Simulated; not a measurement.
Results of a calculation; reference values are marked as such.
Excited configurations of the dubnium ion Db2+: one electron is placed in a higher orbital outside [Rn] 5f14 6d2. The ground configuration is [Rn] 5f14 6d2 7s1. Code: a radial shooting solver on a logarithmic mesh with Libxc functionals. Model: Dirac Kohn-Sham, LDA (Slater exchange, Perdew-Wang correlation), spin-unpolarised, spherical densities, point nucleus; open shells fill j = l - 1/2 first. Excitation = E - E(ground); binding = E(ion) - E, where the ion is the core of charge +3; n* = 3/sqrt(2 binding) in atomic units, and the quantum defect is n - n*.

| outer orbital | excitation (eV) | binding (eV) | n* | <r> (bohr) |
|---|---|---|---|---|
| 6f5/2 | 16.514 | 8.237 | 3.856 | 5.344 |
| 7p1/2 | 5.889 | 18.862 | 2.548 | 3.225 |
| 7d3/2 | 14.686 | 10.065 | 3.488 | 5.353 |
| 7f5/2 | 19.301 | 5.450 | 4.740 | 9.493 |

The Delta-SCF ionisation energy is 24.751 eV (NIST Atomic Spectra Database: 23 eV, theoretical). Self-interaction in the functional shifts the binding energies and quantum defects, so they are the method's values and not measured ones. Spin polarisation and multiplet splitting are left out, so open shells lie too high by an amount that depends on their filling.

Beside tabulated values, note that spin-unpolarised runs miss the spin-polarisation part of the exchange energy of open shells.

Cost: 6 timed runs behind this took 0.32 to 0.46 s of wall time each (median 0.35 s), on one thread (processor not recorded).
